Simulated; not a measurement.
Q: Name a neutral molecule of C, F, N, Zn and H with LUMO energy (ωB97M-V/def2-TZVPP) between 0.50 and 0.80 eV and LUMO energy (PBE0/def2-TZVPP) between -0.65 and -0.35 eV (PBE0-D4/def2-TZVP geometry).

A: `FC[NH][ZnH]` (0.71 eV, -0.61 eV). Other molecules can fit too; these were computed, each in one conformer that needn't be the lowest.

Wall times of runs on this molecule (8 atoms): PBE0-D4/def2-TZVPP single point, 1.3 s; PBE0-D4/def2-TZVP relaxation, 15 s. They ran on 4 threads of Intel Xeon Platinum 8581C. The hosts were shared, and the program was a development build.
